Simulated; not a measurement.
Ionisation ladder of bromine, from Br I to Br XXII. Each ion is in the ground configuration listed by NIST, and IE = E(next ion) - E(this ion). Calculated with a radial shooting solver on a logarithmic mesh with Libxc functionals: scalar-relativistic Kohn-Sham, PBE, spin-polarised, spherical densities, finite nucleus; open shells are filled with parallel spins first; Fermi nuclear charge, rms radius 4.1629 fm.

species       configuration  E (hartree)  IE, Delta-SCF (eV)  IE, NIST (eV)       kind  error (eV)
Br I      [Ar] 3d10 4s2 4p5  -2606.39915              11.850         11.814       exp.      +0.036
Br II     [Ar] 3d10 4s2 4p4  -2605.96368              21.250         21.591       exp.      -0.341
Br III    [Ar] 3d10 4s2 4p3  -2605.18274              35.124          34.87       exp.      +0.253
Br IV     [Ar] 3d10 4s2 4p2  -2603.89195              46.911          47.78       exp.      -0.871
Br V      [Ar] 3d10 4s2 4p1  -2602.16800              59.112          59.60       exp.      -0.483
Br VI         [Ar] 3d10 4s2  -2599.99566              88.013          87.39       exp.      +0.623
Br VII        [Ar] 3d10 4s1  -2596.76125              104.26          103.0  semi-emp.        +1.2
Br VIII           [Ar] 3d10  -2592.92973              192.60          192.6       exp.        0.0
Br IX              [Ar] 3d9  -2585.85179              227.19            224     theory        +3.2
Br X               [Ar] 3d8  -2577.50258              263.46            261     theory        +2.5
Br XI              [Ar] 3d7  -2567.82043              301.30            301     theory        +0.3
Br XII             [Ar] 3d6  -2556.74794              340.57            338     theory        +2.6
Br XIII            [Ar] 3d5  -2544.23227              393.74            393     theory        +0.7
Br XIV             [Ar] 3d4  -2529.76278              437.55            436     theory        +1.5
Br XV              [Ar] 3d3  -2513.68324              482.79            481     theory        +1.8
Br XVI             [Ar] 3d2  -2495.94101              529.38            530     theory        -0.6
Br XVII            [Ar] 3d1  -2476.48666              577.21            577     theory        +0.2
Br XVIII               [Ar]  -2455.27474              720.06            716  semi-emp.        +3.8
Br XIX         [Ne] 3s2 3p5  -2428.81303              764.91            761  semi-emp.        +3.9
Br XX          [Ne] 3s2 3p4  -2400.70321              809.50            810  semi-emp.        -0.3
Br XXI         [Ne] 3s2 3p3  -2370.95476              869.49            870  semi-emp.        -0.5
Br XXII        [Ne] 3s2 3p2  -2339.00176              917.02            921  semi-emp.        -3.8

Reference values: NIST Atomic Spectra Database (exp. = measured, semi-emp. = semi-empirical, theory = theoretical value adopted there). Errors are taken from the NIST values before rounding. The ionisation energy per charge of the ion left behind rises most, in proportion, at Br VIII ([Ar] 3d10), from 14.894 to 24.075 eV. Against the entries that are not theoretical the mean signed error is -0.1 % and the largest -1.8 %. Open shells are spherical and high-spin; term and fine-structure splittings are not resolved.

Cost: 23 timed runs behind this needed 0.11 to 0.19 s of wall time each (median 0.14 s), on one thread (processor not recorded).
